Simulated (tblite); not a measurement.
C₅H₉NO₂.
Bonds: C1–C2 (double), C2–O3, O3–C4, C4–C5, C2–C6, C6–N7, C6–O8 (double). Hydrogens: H9, H10 on C1; H11, H12 on C4; H13, H14, H15 on C5; H16, H17 on N7.

Computed with GFN2-xTB (tblite), gas phase: L-BFGS steps from a force-field or distance-geometry start until the largest atomic force falls under 0.01 eV/Å.

Step 4: E = -716.3664 eV
```
atom  x, y, z in Å  |  force x, y, z in eV/Å
C1      0.9359    1.8400    0.2703   -0.126   0.031   0.006
C2      0.9254    0.5202    0.1063   -0.085   0.010   0.012
O3     -0.1786   -0.2715   -0.0454   -0.074  -0.115  -0.027
C4     -1.4647    0.3450   -0.0380    0.089  -0.033   0.070
C5     -2.5387   -0.7216   -0.2194    0.106   0.042  -0.031
C6      2.2418   -0.2125    0.0875    0.022   0.061   0.025
N7      2.1535   -1.5467   -0.0811   -0.078   0.028  -0.001
O8      3.3039    0.3604    0.2175   -0.100   0.031  -0.016
H9      1.8746    2.3416    0.3820    0.140   0.008   0.003
H10     0.0494    2.4424    0.3025   -0.065   0.063  -0.003
H11    -1.6237    0.8645    0.9176    0.086   0.003  -0.030
H12    -1.5317    1.0774   -0.8516    0.072   0.031  -0.014
H13    -2.4000   -1.2377   -1.1640    0.018  -0.022  -0.051
H14    -2.4851   -1.4496    0.5827    0.005  -0.040   0.064
H15    -3.5244   -0.2582   -0.2137    0.122  -0.006   0.016
H16     1.2588   -1.9882   -0.1667   -0.132  -0.075  -0.025
H17     2.9968   -2.0936   -0.0963    0.000  -0.015   0.001
```

Step 5: E = -716.3700 eV
```
atom  x, y, z in Å  |  force x, y, z in eV/Å
C1      0.9328    1.8416    0.2706   -0.076   0.049   0.013
C2      0.9239    0.5221    0.1081   -0.101  -0.014  -0.009
O3     -0.1763   -0.2707   -0.0461   -0.109  -0.163  -0.019
C4     -1.4613    0.3442   -0.0375    0.068  -0.057   0.050
C5     -2.5337   -0.7232   -0.2202    0.053   0.029  -0.009
C6      2.2372   -0.2117    0.0878    0.010  -0.026   0.013
N7      2.1510   -1.5476   -0.0813   -0.107   0.069   0.004
O8      3.2975    0.3621    0.2167    0.016   0.065  -0.003
H9      1.8754    2.3374    0.3812    0.109   0.030   0.007
H10     0.0469    2.4448    0.3023   -0.050   0.063  -0.002
H11    -1.6193    0.8656    0.9161    0.072  -0.002   0.007
H12    -1.5277    1.0771   -0.8492    0.060   0.049  -0.053
H13    -2.3997   -1.2381   -1.1677    0.036  -0.013   0.009
H14    -2.4860   -1.4496    0.5857    0.034  -0.026   0.005
H15    -3.5186   -0.2588   -0.2127    0.103   0.006   0.006
H16     1.2556   -1.9895   -0.1675   -0.092  -0.063  -0.020
H17     2.9954   -2.0938   -0.0962   -0.024   0.003   0.000
```

Question: Estimate the geometry and energy of step 6. (The exact step hangs on the optimiser's Hessian estimate; all steps are aligned on step 5, rigid shifts and turns removed.)

Answer: E = -716.3736 eV, largest force 0.166 eV/Å
```
atom  x, y, z in Å  |  force x, y, z in eV/Å
C1      0.9289    1.8445    0.2711   -0.036  -0.015   0.008
C2      0.9199    0.5236    0.1098   -0.063   0.012  -0.019
O3     -0.1755   -0.2731   -0.0472   -0.081  -0.145   0.000
C4     -1.4562    0.3427   -0.0367    0.011  -0.054   0.003
C5     -2.5269   -0.7251   -0.2208   -0.014   0.007   0.009
C6      2.2322   -0.2110    0.0883   -0.020  -0.039   0.004
N7      2.1459   -1.5476   -0.0815   -0.048   0.042   0.008
O8      3.2907    0.3652    0.2158    0.081   0.051   0.004
H9      1.8776    2.3330    0.3804    0.031   0.031   0.007
H10     0.0428    2.4491    0.3021   -0.003   0.053  -0.001
H11    -1.6129    0.8668    0.9150    0.058  -0.015   0.038
H12    -1.5219    1.0775   -0.8473    0.051   0.037  -0.063
H13    -2.3986   -1.2386   -1.1716    0.057  -0.001   0.075
H14    -2.4863   -1.4500    0.5889    0.067  -0.012  -0.054
H15    -3.5101   -0.2591   -0.2114    0.058   0.026  -0.006
H16     1.2505   -1.9920   -0.1687   -0.044  -0.031  -0.013
H17     2.9930   -2.0937   -0.0961   -0.105   0.052   0.000
```

The energy changes by -0.0036 eV. The first-order estimate −F·Δx gives -0.0054 eV and the mean of the old and new forces, exact on a quadratic surface, -0.0036 eV. The step makes an angle of 53° with the force vector and moves no atom by more than 0.009 Å.

What follows is the cost of the whole relaxation. On one thread, Arm Neoverse V2 (aarch64), shared host with 96 logical CPUs at a one-minute load of 46, this took 0.19 s of wall time.
